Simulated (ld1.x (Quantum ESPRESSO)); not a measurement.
neptunium (Np): TM pseudisation with PBEsol, scalar-relativistic reference atom.

The input file (ld1.x (Quantum ESPRESSO) 7.5):

```
&input
   title='Np', zed=93., rel=1, dft='PBESOL', iswitch=3,
   config='[Rn] 5f4 6d1 7s0 7p0',
   nld=4, rlderiv=3.20, eminld=-7.0, emaxld=5.0, deld=0.02
 /
 &inputp
   pseudotype=2, tm=.true., lloc=1,
   nlcc=.true., new_core_ps=.true., rcore=0.95,
   file_pseudopw='Np.UPF', file_wfcaegen='ae.wfc', file_wfcncgen='nc.wfc', file_beta='beta', file_chi='chi'
 /
4
6S  1  0   2.00   0.00  2.55  2.55  0.0
6D  3  2   1.00   0.00  2.95  2.95  0.0
5F  4  3   4.00   0.00  1.80  1.80  0.0
6P  2  1   6.00   0.00  2.00  2.00  0.0
 &test
   configts(1)='5f4 6s2 6p6 6d1 7s0 7p0'
 /
```

Command:

```bash
ld1.x < Np.in > Np.out
```

Output (shortened: banner, matrices, multipoles, cross overlaps and the repeated all-electron block are left out):

```
Program LD1 v.7.5
     --------------------------- All-electron run ----------------------------

     Np
     scalar relativistic calculation

     atomic number is 93.00
     dft =PBESOL   lsd =0 sic =0 latt =0  beta=0.20 tr2=1.0E-14
     Exchange-correlation= PBESOL
                           (   1   4  10   8   0   0   0)
     mesh =1293 r(mesh) = 101.23054 a.u. xmin = -7.00 dx = 0.01250
     1 Ry =  13.60569312 eV, c = 137.03599908

     n l     nl                  e(Ry)          e(Ha)          e(eV)
     1 0     1S 1( 2.00)     -8761.4269     -4380.7134   -119205.2850
     2 0     2S 1( 2.00)     -1645.8252      -822.9126    -22392.5929
     2 1     2P 1( 6.00)     -1361.3722      -680.6861    -18522.4124
     3 0     3S 1( 2.00)      -417.8076      -208.9038     -5684.5614
     3 1     3P 1( 6.00)      -339.1126      -169.5563     -4613.8613
     4 0     4S 1( 2.00)      -107.9342       -53.9671     -1468.5190
     4 1     4P 1( 6.00)       -82.2551       -41.1275     -1119.1371
     3 2     3D 1(10.00)      -272.2327      -136.1163     -3703.9144
     5 0     5S 1( 2.00)       -24.9345       -12.4673      -339.2512
     5 1     5P 1( 6.00)       -16.9455        -8.4728      -230.5557
     4 2     4D 1(10.00)       -56.8920       -28.4460      -774.0547
     6 0     6S 1( 2.00)        -4.6557        -2.3279       -63.3441
     5 2     5D 1(10.00)        -8.6651        -4.3325      -117.8943
     4 3     4F 1(14.00)       -30.1439       -15.0720      -410.1290
     6 1     6P 1( 6.00)        -2.7404        -1.3702       -37.2854
     5 3     5F 1( 4.00)        -1.2883        -0.6441       -17.5280
     6 2     6D 1( 1.00)        -1.0503        -0.5252       -14.2903
     7 0     7S 1( 0.00)        -1.1080        -0.5540       -15.0748
     7 1     7P 1( 0.00)        -0.7400        -0.3700       -10.0687

     final scf error:  7.6E-15 reached in  32 iterations

     Etot =  -57519.298051 Ry,  -28759.649025 Ha, -782589.917928 eV

     Ekin =   68056.772283 Ry,   34028.386141 Ha,  925959.558622 eV
     Encl = -145902.745721 Ry,  -72951.372860 Ha,-1985107.984078 eV
     Eh   =   21274.539230 Ry,   10637.269615 Ha,  289454.852103 eV
     Exc  =    -947.863843 Ry,    -473.931922 Ha,  -12896.344575 eV

     normalization and overlap integrals

     s(1S/1S) =  1.000000  <r> =   0.0134  <r2> =    0.0003  r(max) =   0.0080
     s(2S/2S) =  1.000000  <r> =   0.0563  <r2> =    0.0038  r(max) =   0.0476
     s(2P/2P) =  1.000000  <r> =   0.0527  <r2> =    0.0034  r(max) =   0.0410
     s(3S/3S) =  1.000000  <r> =   0.1454  <r2> =    0.0242  r(max) =   0.1343
     s(3P/3P) =  1.000000  <r> =   0.1500  <r2> =    0.0261  r(max) =   0.1377
     s(4S/4S) =  1.000000  <r> =   0.3146  <r2> =    0.1116  r(max) =   0.2989
     s(4P/4P) =  1.000000  <r> =   0.3395  <r2> =    0.1308  r(max) =   0.3222
     s(3D/3D) =  1.000000  <r> =   0.1365  <r2> =    0.0218  r(max) =   0.1127
     s(5S/5S) =  1.000000  <r> =   0.6524  <r2> =    0.4756  r(max) =   0.6172
     s(5P/5P) =  1.000000  <r> =   0.7354  <r2> =    0.6068  r(max) =   0.6907
     s(4D/4D) =  1.000000  <r> =   0.3521  <r2> =    0.1426  r(max) =   0.3222
     s(6S/6S) =  1.000000  <r> =   1.4348  <r2> =    2.2982  r(max) =   1.3230
     s(5D/5D) =  1.000000  <r> =   0.8617  <r2> =    0.8431  r(max) =   0.7826
     s(4F/4F) =  1.000000  <r> =   0.3474  <r2> =    0.1411  r(max) =   0.2808
     s(6P/6P) =  1.000000  <r> =   1.7673  <r2> =    3.5066  r(max) =   1.5760
     s(5F/5F) =  1.000000  <r> =   1.3778  <r2> =    2.3307  r(max) =   1.0176
     s(6D/6D) =  1.000000  <r> =   2.6906  <r2> =    8.2926  r(max) =   2.2365
     s(7S/7S) =  1.000000  <r> =   3.4526  <r2> =   13.2797  r(max) =   3.1343
     s(7P/7P) =  1.000000  <r> =   4.4516  <r2> =   22.0623  r(max) =   4.0245

     ------------------------ End of All-electron run ------------------------

     --------------------- Generating NC pseudopotential ---------------------

      Generating local pot.: lloc=1, matching radius rcloc =   2.0000

      Computing core charge for nlcc:

       r > 0.96 : true rho core
      Core charge pseudized with two Bessel functions
      Integrated core pseudo-charge :  30.60

      Wfc   6S  rcut= 2.566  Using Troullier-Martins method

      Wfc   6D  rcut= 2.981  Using Troullier-Martins method

      Wfc   5F  rcut= 1.808  Using Troullier-Martins method

     ------------------- End of pseudopotential generation -------------------

     Computing logarithmic derivative in   3.19367

       Warning: n=3, l=1 expected 1 nodes, found 0
       Setting wfc to zero for this iteration
       (This warning will only be printed once per wavefunction)

     Computing logarithmic derivative in   3.19367
     Computing the partial wave expansion
     R is outside the sphere for l=    0 j= 0.00
       no projector for channel:   1
     R is outside the sphere for l=    2 j= 0.00
     R is outside the sphere for l=    3 j= 0.00

     ---------------------- Testing the pseudopotential ----------------------

     Np
     scalar relativistic calculation

     atomic number is 93.00   valence charge is 15.00
     dft =PBESOL   lsd =0 sic =0 latt =0  beta=0.20 tr2=1.0E-14
     mesh =1293 r(mesh) = 101.23054 xmin = -7.00 dx = 0.01250

     n l     nl             e AE (Ry)        e PS (Ry)    De AE-PS (Ry)
     4 3     5F   1( 4.00)       -1.28828       -1.28828       -0.00000
     1 0     6S   1( 2.00)       -4.65570       -4.65570       -0.00000
     2 1     6P   1( 6.00)       -2.74043       -2.74044        0.00001
     3 2     6D   1( 1.00)       -1.05031       -1.05032        0.00000
     2 0     7S   1( 0.00)       -1.10798       -1.19621        0.08823  !
     3 1     7P   1( 0.00)       -0.74003       -0.74003        0.00000

     eps = 9.3E-15  iter = 14

     Etot =  -57519.298051 Ry,  -28759.649025 Ha, -782589.917928 eV
     Etotps =  -216.303255 Ry,    -108.151628 Ha,   -2942.955714 eV

     Ekin =      61.103207 Ry,      30.551604 Ha,     831.351487 eV
     Encl =    -219.581302 Ry,    -109.790651 Ha,   -2987.555814 eV
     Ehrt =      91.690909 Ry,      45.845454 Ha,    1247.518370 eV
     Ecxc =    -114.336893 Ry,     -57.168447 Ha,   -1555.632682 eV
     (Ecc =     -95.315604 Ry,     -47.657802 Ha,   -1296.834855 eV)
     Epseu=     -35.179176 Ry,     -17.589588 Ha,    -478.637075 eV

     ---------------------- End of pseudopotential test ----------------------
```

Generation and configuration tests took about 2.7 s on one core of a shared server CPU.

Transferability test of the new file with ld1.x, input:

```
&input
   title='Np', zed=93., rel=1, dft='PBESOL', iswitch=2,
   config='[Rn] 5f4 6d1 7s0 7p0'
 /
 &test
   file_pseudo='Np.UPF', nconf=8,
   configts(1)='5f4 6s2 6p6 6d1 7s0 7p0',
   configts(2)='5f4 6s2 6p6 6d1 7s2 7p0',
   configts(3)='5f4 6s2 6p6 6d1 7s1 7p0',
   configts(4)='5f4 6s2 6p6 6d0 7s0 7p0',
   configts(5)='5f4 6s2 6p6 6d1 7s1 7p1',
   configts(6)='5f4 6s2 6p6 6d1 7s0 7p1',
   configts(7)='5f4 6s2 6p6 6d2 7s1 7p0',
   configts(8)='5f3 6s2 6p6 6d2 7s1 7p0'
 /
```

```bash
ld1.x < Np.test.in > Np.test.out
```

Pseudopotential blocks of its output, shortened (energy terms left out; the distinct warnings before each block abridged to one line each):

```
     Warning: n=3, l=1 expected 1 nodes, found 0
     ---------------------- Testing the pseudopotential ----------------------

     n l     nl             e AE (Ry)        e PS (Ry)    De AE-PS (Ry)
     4 3     5F   1( 4.00)       -1.28828       -1.28828       -0.00000
     1 0     6S   1( 2.00)       -4.65570       -4.65570       -0.00000
     2 1     6P   1( 6.00)       -2.74043       -2.74044        0.00001
     3 2     6D   1( 1.00)       -1.05031       -1.05032        0.00000
     2 0     7S   1( 0.00)       -1.10798       -1.19621        0.08823  !
     3 1     7P   1( 0.00)       -0.74003       -0.74003        0.00000

     eps = 6.7E-15  iter = 14

     Etot =  -57519.298051 Ry,  -28759.649025 Ha, -782589.917925 eV
     Etotps =  -216.303255 Ry,    -108.151628 Ha,   -2942.955711 eV

     ---------------------- End of pseudopotential test ----------------------

          Warning: n=1, l=0 expected 0 nodes, found 1
     ---------------------- Testing the pseudopotential ----------------------

     n l     nl             e AE (Ry)        e PS (Ry)    De AE-PS (Ry)
     4 3     5F   1( 4.00)       -0.31530       -0.25019       -0.06511  !
     1 0     6S   1( 2.00)       -3.67585       -3.60768       -0.06817  !
     2 1     6P   1( 6.00)       -1.76485       -1.71358       -0.05126  !
     3 2     6D   1( 1.00)       -0.16804       -0.13776       -0.03028  !
     2 0     7S   1( 2.00)       -0.31875       -0.34431        0.02556  !
     3 1     7P   1( 0.00)       -0.08168       -0.08168        0.00000

     eps = 6.1E-15  iter = 16

     Etot =  -57520.701257 Ry,  -28760.350628 Ha, -782609.009521 eV
     Etotps =  -217.810741 Ry,    -108.905370 Ha,   -2963.466096 eV
     dEtot_ae =      -1.403206 Ry
     dEtot_ps =      -1.507486 Ry,   Delta E=       0.104279 Ry

     ---------------------- End of pseudopotential test ----------------------

          ---------------------- Testing the pseudopotential ----------------------

     n l     nl             e AE (Ry)        e PS (Ry)    De AE-PS (Ry)
     4 3     5F   1( 4.00)       -0.76828       -0.72752       -0.04075  !
     1 0     6S   1( 2.00)       -4.13134       -4.08888       -0.04246  !
     2 1     6P   1( 6.00)       -2.21988       -2.18833       -0.03155  !
     3 2     6D   1( 1.00)       -0.58276       -0.56240       -0.02036  !
     2 0     7S   1( 1.00)       -0.69663       -0.74578        0.04915  !
     3 1     7P   1( 0.00)       -0.39237       -0.39237        0.00000

     eps = 6.9E-15  iter = 14

     Etot =  -57520.197390 Ry,  -28760.098695 Ha, -782602.154068 eV
     Etotps =  -217.270395 Ry,    -108.635198 Ha,   -2956.114324 eV
     dEtot_ae =      -0.899340 Ry
     dEtot_ps =      -0.967140 Ry,   Delta E=       0.067800 Ry

     ---------------------- End of pseudopotential test ----------------------

          ---------------------- Testing the pseudopotential ----------------------

     n l     nl             e AE (Ry)        e PS (Ry)    De AE-PS (Ry)
     4 3     5F   1( 4.00)       -1.99199       -1.98928       -0.00271
     1 0     6S   1( 2.00)       -5.36849       -5.36400       -0.00449
     2 1     6P   1( 6.00)       -3.43249       -3.43305        0.00057
     3 2     6D   1( 0.00)       -1.65328       -1.65468        0.00141
     2 0     7S   1( 0.00)       -1.62243       -1.73989        0.11747  !
     3 1     7P   1( 0.00)       -1.17354       -1.17354        0.00000

     eps = 7.6E-15  iter = 11

     Etot =  -57517.951817 Ry,  -28758.975909 Ha, -782571.601491 eV
     Etotps =  -214.955973 Ry,    -107.477987 Ha,   -2924.625005 eV
     dEtot_ae =       1.346233 Ry
     dEtot_ps =       1.347282 Ry,   Delta E=      -0.001049 Ry

     ---------------------- End of pseudopotential test ----------------------

          BEWARE! Errors in PS-KS equations
     ---------------------- Testing the pseudopotential ----------------------

     n l     nl             e AE (Ry)        e PS (Ry)    De AE-PS (Ry)
     4 3     5F   1( 4.00)       -0.42078       -0.72752        0.30675  !
     1 0     6S   1( 2.00)       -3.78380       -4.08888        0.30508  !
     2 1     6P   1( 6.00)       -1.87160       -2.18833        0.31674  !
     3 2     6D   1( 1.00)       -0.24953       -0.56240        0.31287  !
     2 0     7S   1( 1.00)       -0.38357       -0.74578        0.36221  !
     3 1     7P   1( 1.00)       -0.13243       -0.13243        0.00000

     eps = 5.1E-15  iter = 20

     Etot =  -57520.457189 Ry,  -28760.228594 Ha, -782605.688807 eV
     Etotps =  -217.402821 Ry,    -108.701410 Ha,   -2957.916063 eV
     dEtot_ae =      -1.159138 Ry
     dEtot_ps =      -1.099566 Ry,   Delta E=      -0.059573 Ry

     ---------------------- End of pseudopotential test ----------------------

          BEWARE! Errors in PS-KS equations
     ---------------------- Testing the pseudopotential ----------------------

     n l     nl             e AE (Ry)        e PS (Ry)    De AE-PS (Ry)
     4 3     5F   1( 4.00)       -0.86944       -1.28828        0.41884  !
     1 0     6S   1( 2.00)       -4.23553       -4.65570        0.42017  !
     2 1     6P   1( 6.00)       -2.32144       -2.74044        0.41900  !
     3 2     6D   1( 1.00)       -0.65971       -1.05031        0.39060  !
     2 0     7S   1( 0.00)       -0.75664       -0.98364        0.22699  !
     3 1     7P   1( 1.00)       -0.44908       -0.44908        0.00000

     eps = 8.4E-15  iter = 26

     Etot =  -57519.891501 Ry,  -28759.945751 Ha, -782597.992237 eV
     Etotps =  -216.752328 Ry,    -108.376164 Ha,   -2949.065662 eV
     dEtot_ae =      -0.593451 Ry
     dEtot_ps =      -0.449073 Ry,   Delta E=      -0.144378 Ry

     ---------------------- End of pseudopotential test ----------------------

          ---------------------- Testing the pseudopotential ----------------------

     n l     nl             e AE (Ry)        e PS (Ry)    De AE-PS (Ry)
     4 3     5F   1( 4.00)       -0.25647       -0.22813       -0.02834  !
     1 0     6S   1( 2.00)       -3.61305       -3.58496       -0.02809  !
     2 1     6P   1( 6.00)       -1.70751       -1.68428       -0.02324  !
     3 2     6D   1( 2.00)       -0.13509       -0.12138       -0.01371  !
     2 0     7S   1( 1.00)       -0.29567       -0.33364        0.03797  !
     3 1     7P   1( 0.00)       -0.07351       -0.07351        0.00000

     eps = 5.5E-15  iter = 17

     Etot =  -57520.545509 Ry,  -28760.272755 Ha, -782606.890466 eV
     Etotps =  -217.601187 Ry,    -108.800594 Ha,   -2960.614976 eV
     dEtot_ae =      -1.247459 Ry
     dEtot_ps =      -1.297932 Ry,   Delta E=       0.050473 Ry

     ---------------------- End of pseudopotential test ----------------------

          ---------------------- Testing the pseudopotential ----------------------

     n l     nl             e AE (Ry)        e PS (Ry)    De AE-PS (Ry)
     4 3     5F   1( 3.00)       -1.01582       -0.96797       -0.04785  !
     1 0     6S   1( 2.00)       -4.35398       -4.32679       -0.02719  !
     2 1     6P   1( 6.00)       -2.38764       -2.34764       -0.04000  !
     3 2     6D   1( 2.00)       -0.65946       -0.63188       -0.02758  !
     2 0     7S   1( 1.00)       -0.73890       -0.80827        0.06937  !
     3 1     7P   1( 0.00)       -0.41234       -0.41234        0.00000

     eps = 4.5E-15  iter = 12

     Etot =  -57519.924268 Ry,  -28759.962134 Ha, -782598.438050 eV
     Etotps =  -217.021538 Ry,    -108.510769 Ha,   -2952.728449 eV
     dEtot_ae =      -0.626218 Ry
     dEtot_ps =      -0.718283 Ry,   Delta E=       0.092065 Ry

     ---------------------- End of pseudopotential test ----------------------
```
